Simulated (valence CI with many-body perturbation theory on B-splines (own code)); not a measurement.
The numbers below are computed, except where a source is named.
# Lr22+: what the settings do

Method: valence CI with perturbative core correlation (CI+MBPT): three valence electrons over a frozen Dirac-Fock core [Xe] 4f14 5d10, radial functions for each j: 5 s, 5 p, 5 d, 5 f, 2 g, with the one-electron correlation potential Σ1 (screened to all orders), the two-electron term Σ2, the three-electron term Σ3, Breit, model QED; selected single and double excitations, second order for the rest (own B-spline code, finite nucleus).

No measured levels were compared; by estimate terms of the open shell hold to a few per cent of their energy, and close levels can change places; configurations with another count of f electrons can be misplaced by thousands of cm⁻¹.

The reference run has the lowest level (5f5/2 6s^2) J=5/2 and an ionisation energy of 498.863 eV. Its largest variational space holds 2991 state functions.

Levels are named by their leading jj configuration (3d3/2^4 stands for four electrons in 3d with j = 3/2), which in mixed levels can hold well under half, so a name can repeat and another be missing. Letters in brackets count levels of one name in rising energy.

Changed runs:
A. core polarisation of operators on → off
B. scale of Σ1 1 → 0; scale of Σ2 1 → 0; three-electron term on → off
C. orbitals per symmetry with explicit Σ2 and valence Breit (the others get mean screening factors) 5 → 1
D. correlating orbitals by l 2 2 3 3 2 → 0 0 0 0 0 (bad on purpose)

Excitation energies of the reference run in cm⁻¹, and shifts in cm⁻¹:

| Level | Reference | A | B | C | D |
| --- | --- | --- | --- | --- | --- |
| (5f7/2 6s^2) J=7/2 | 35253 | 0 | -1410 | +17 | -1.8 |
| (5f5/2^2 6s) J=7/2 | 82846 | 0 | +5151 | -82 | -498 |
| (5f5/2^2 6s) J=9/2 | 90516 | 0 | +4273 | -113 | +77 |
| (5f5/2^2 6s) J=3/2 | 95304 | 0 | +5214 | -189 | +39 |
| (5f5/2^2 6s) J=5/2 | 101251 | 0 | +4700 | -210 | +452 |
| (5f5/2 5f7/2 6s) J=11/2 [a] | 117854 | 0 | +3075 | -100 | -279 |
| (5f5/2 5f7/2 6s) J=9/2 [a] | 121578 | 0 | +3100 | -94 | +26 |
| (5f5/2 5f7/2 6s) J=7/2 [a] | 122614 | 0 | +3345 | -158 | -87 |
| (5f5/2 5f7/2 6s) J=9/2 [b] | 130190 | 0 | +2674 | -76 | +572 |
| (5f5/2^2 6s) J=1/2 | 131856 | 0 | +6099 | -353 | +1617 |
| (5f5/2 5f7/2 6s) J=5/2 [a] | 131941 | 0 | +3521 | -153 | +708 |
| (5f5/2 5f7/2 6s) J=7/2 [b] | 133903 | 0 | +2550 | -84 | +599 |
| Ionisation energy (eV) | 498.863 | 0 | -3.878 | +0.043 | -0.256 |

No effect on these energies: A.

Cost: 5 timed runs behind this took 79 s to 1.8 min of wall time each (median 98 s), on one thread of Arm Neoverse N1. The hosts were shared, so the times are rough.
